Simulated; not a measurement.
Results of a calculation; reference values are marked as such.
Species: the seaborgium ion Sg+. Configuration: [Hg] 5f14 6p5 6d3 7s2 7d1 (not the ground configuration).

Code: a radial shooting solver on a logarithmic mesh with Libxc functionals. Model: scalar-relativistic Kohn-Sham, r2SCAN, spin-polarised, spherical densities, finite nucleus; open shells are filled with parallel spins first (spin-orbit coupling, left out, can overturn this in heavy ions); meta-GGA in the generalised Kohn-Sham scheme; Fermi nuclear charge, rms radius 5.97 fm (estimated from 0.836 A^(1/3) + 0.57 fm).

Energy parts (eV):
part                       energy
total                 -1100901.67
kinetic                1394840.36
electron-nucleus      -2876508.13
Hartree                 397456.27
exchange-correlation    -16690.17

Orbitals (lengths in bohr, moments of r in powers of bohr; r(90%) holds 90 % of the orbital's charge):
| orbital | occ. | eigenvalue (eV) | <1/r> | <r^4> | r(90%) | <r^2> |
|---|---|---|---|---|---|---|
| 1s up | 1 | -165889.3 | 163.2 | 8.802e-08 | 0.0205 | 0.0001702 |
| 1s down | 1 | -165889.2 | 163.2 | 8.802e-08 | 0.0205 | 0.0001702 |
| 2s up | 1 | -32939.34 | 38.59 | 0.00001112 | 0.0718 | 0.002492 |
| 2s down | 1 | -32939.18 | 38.59 | 0.00001112 | 0.0718 | 0.002492 |
| 2p up | 3 | -25674.81 | 29.10 | 0.00001217 | 0.0734 | 0.002455 |
| 2p down | 3 | -25674.64 | 29.10 | 0.00001217 | 0.0734 | 0.002455 |
| 3s up | 1 | -8715.219 | 13.95 | 0.0003922 | 0.174 | 0.01607 |
| 3s down | 1 | -8715.186 | 13.95 | 0.0003922 | 0.174 | 0.01607 |
| 3p up | 3 | -6754.412 | 11.36 | 0.0005381 | 0.189 | 0.01853 |
| 3p down | 3 | -6754.372 | 11.36 | 0.0005381 | 0.189 | 0.01853 |
| 3d up | 5 | -5416.496 | 10.31 | 0.0004281 | 0.179 | 0.01570 |
| 3d down | 5 | -5416.394 | 10.31 | 0.0004281 | 0.179 | 0.01570 |
| 4s up | 1 | -2427.115 | 6.107 | 0.007422 | 0.361 | 0.07220 |
| 4s down | 1 | -2426.965 | 6.106 | 0.007422 | 0.361 | 0.07220 |
| 4p up | 3 | -1789.538 | 5.123 | 0.01134 | 0.402 | 0.08851 |
| 4p down | 3 | -1789.416 | 5.123 | 0.01133 | 0.402 | 0.08851 |
| 4d up | 5 | -1277.266 | 4.600 | 0.01386 | 0.425 | 0.09558 |
| 4d down | 5 | -1277.113 | 4.600 | 0.01386 | 0.425 | 0.09557 |
| 4f up | 7 | -780.6376 | 4.249 | 0.01326 | 0.421 | 0.08824 |
| 4f down | 7 | -780.4847 | 4.249 | 0.01326 | 0.421 | 0.08822 |
| 5s up | 1 | -603.6230 | 2.846 | 0.1153 | 0.714 | 0.2880 |
| 5s down | 1 | -603.1564 | 2.846 | 0.1154 | 0.714 | 0.2881 |
| 5p up | 3 | -396.8306 | 2.381 | 0.2017 | 0.822 | 0.3777 |
| 5p down | 3 | -396.4907 | 2.380 | 0.2016 | 0.822 | 0.3779 |
| 5d up | 5 | -215.5515 | 2.020 | 0.3674 | 0.957 | 0.4971 |
| 5d down | 5 | -215.2361 | 2.020 | 0.3643 | 0.956 | 0.4959 |
| 5f up | 7 | -48.9315 | 1.525 | 1.399 | 1.33 | 0.8735 |
| 5f down | 7 | -48.0731 | 1.538 | 1.303 | 1.30 | 0.8497 |
| 6s up | 1 | -110.9986 | 1.242 | 2.443 | 1.53 | 1.310 |
| 6s down | 1 | -108.8884 | 1.258 | 2.329 | 1.51 | 1.282 |
| 6p up | 3 | -59.9063 | 0.9587 | 6.214 | 1.94 | 2.057 |
| 6p down | 2 | -56.4272 | 0.9728 | 6.063 | 1.92 | 2.021 |
| 6d up | 3 | -19.3317 | 0.6507 | 31.02 | 2.91 | 4.366 |
| 6d down | 0 | -15.8888 | 0.6320 | 38.04 | 3.07 | 4.742 |
| 6f up | 0 | -2.1715 | 0.1525 | 7263 | 11.5 | 68.03 |
| 7s up | 1 | -19.5814 | 0.4976 | 79.48 | 3.67 | 7.386 |
| 7s down | 1 | -17.7458 | 0.4684 | 93.31 | 3.83 | 8.017 |
| 7p up | 0 | -9.8688 | 0.3507 | 327.5 | 5.26 | 14.66 |
| 7p down | 0 | -8.6495 | 0.3646 | 246.6 | 4.89 | 13.07 |
| 7d up | 1 | -3.9361 | 0.1904 | 3050 | 9.22 | 45.69 |

The highest occupied level is 7d up at -3.936 eV. The configuration is held as typed, so some empty levels lie below it. The spin density at the nucleus is 2.7 e/bohr^3 (1s -7.8, 2s -3.6, 3s 11.5, 4s 13.4, 5s 11.5, 6s -224.3, 7s 202.1). Summed over all electrons, <r^2> = 110.0 bohr^2, which gives a Langevin (diamagnetic) susceptibility term of -87.2 x 10^-6 cm^3/mol. Spin moment in Bohr magnetons: 5.

Time and hardware: the calculation behind this took 0.4 s of wall time on one thread (processor not recorded).
